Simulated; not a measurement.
Two isomers of C2H9NSSi: A = `NCC([SiH3])S`, B = `CC(S)N[SiH3]`.

Calculated with an electronic-structure code (gas phase, PBE0-D4/def2-TZVP geometries, no zero-point term in ΔE). CCSD(T)/CBS adds triple-zeta CCSD(T) − MP2 to the extrapolated MP2 energy (def2 sets, frozen cores). Functionals use def2-TZVPP. B3LYP here is the variant with VWN-RPA as its local correlation; programs differ in this. Each species was taken in one conformer, which may not be the lowest.

Question: Which isomer does CCSD(T)/CBS put lower? Give the gap. (Best estimate.)

Answer: The calculation gave: B, by 14.2 kcal/mol.

Question: Give E(B) − E(A) in kcal/mol with CCSD/def2-TZVPP, B3LYP, CCSD(T)/def2-TZVPP, B3LYP-D4, ωB97M-V, HF/def2-TZVPP, MP2/def2-TZVPP. (Best estimate.)

Answer: the program gave: CCSD/def2-TZVPP -14.4, B3LYP -15.9, CCSD(T)/def2-TZVPP -14.1, B3LYP-D4 -15.2, ωB97M-V -13.8, HF/def2-TZVPP -17.2, MP2/def2-TZVPP -14.5. None reverses the order clearly.

Largest T1 diagnostic: 0.011.

In def2-TZVPP, CCSD(T) changes the Hartree–Fock value by +3.1 kcal/mol (the triples alone add +0.3 kcal/mol) and MP2 changes it by +2.7 kcal/mol. The D4 term adds +0.8 kcal/mol with B3LYP and +0.4 kcal/mol with PBE0; it sums over pairs of atoms, weighted by their polarisabilities, and B3LYP, whose exchange is more repulsive, gets the larger term.

Wall times of runs on species here (14 atoms): PBE0-D4/def2-TZVPP single point (2 runs), 3.8 to 4.5 s each; B97M-V/def2-TZVPP single point, 8 s; PBE0-D4/def2-TZVP relaxation (2 runs), 29 to 62 s each; CCSD(T)/def2-TZVPP single point (2 runs), 7.1 to 9 min each. They ran on 4 threads of AMD EPYC 7B13 or Intel Xeon Platinum 8488C. The hosts were shared, so the times are rough. The program was a development build.
